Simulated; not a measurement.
`CSC[SiH3]` and `CSCS[SiH3]` differ in one atom or group.

PBE0-D4/def2-TZVP geometries, multiplicity 1. Each molecule was computed in one conformer, which needn't be the lowest.

```
                                                                                  property  `CSC[SiH3]`
                                                        HOMO energy (PBE0/def2-TZVPP) / eV        -6.39
                                        size of the dipole moment (ωB97M-V/def2-TZVPP) / D         1.83
                                                     LUMO energy (ωB97M-V/def2-TZVPP) / eV         2.05
                                                     HOMO energy (ωB97M-V/def2-TZVPP) / eV        -8.62
                                                         HOMO energy (PBE/def2-TZVPP) / eV        -5.17
ideal-gas entropy at 298 K and 1 bar (rigid rotor, harmonic PBE0-D4/def2-TZVP) / J/(mol·K)          348
```

(1) Give the same properties after the change, and the shifts. (An estimate is asked.)

## Answers

(1) The calculation gave: 
| property | `CSCS[SiH3]` | shift |
| --- | --- | --- |
| HOMO energy (PBE0/def2-TZVPP) / eV | -6.70 | -0.31 |
| size of the dipole moment (ωB97M-V/def2-TZVPP) / D | 1.09 | -0.74 |
| LUMO energy (ωB97M-V/def2-TZVPP) / eV | 1.77 | -0.28 |
| HOMO energy (ωB97M-V/def2-TZVPP) / eV | -8.88 | -0.26 |
| HOMO energy (PBE/def2-TZVPP) / eV | -5.53 | -0.36 |
| ideal-gas entropy at 298 K and 1 bar (rigid rotor, harmonic PBE0-D4/def2-TZVP) / J/(mol·K) | 376 | 28 |

With PBE0 the HOMO falls by 0.31 eV and the LUMO falls by 0.55 eV, so the gap narrows by about 0.24 eV. PBE moves the HOMO by -0.36 eV and ωB97M-V by -0.26 eV. The zero-point energy changes by 7.8 kJ/mol with +3 modes. Dipoles are sizes alone; their direction can turn. Modes under 60 cm⁻¹, often nearly free rotors, make the harmonic entropy too high.

Positive LUMOs are unbound, so they and the gaps depend on the basis.

Wall-clock times of runs on species here (12 to 13 atoms): PBE0-D4/def2-TZVPP single point (2 runs), 3.1 to 6 s each; B97M-V/def2-TZVPP single point (2 runs), 8 to 9 s each; wB97M-V/def2-TZVPP single point (2 runs), 12 to 21 s each; PBE0-D4/def2-TZVP relaxation (2 runs), 16 to 47 s each; PBE0-D4/def2-TZVP vibrational analysis (2 runs), 2.2 to 3.1 min each. They ran on 4 threads of Arm Neoverse V1 or Arm Neoverse V2 (where recorded). Some hosts were shared with other jobs. The program was a development build.
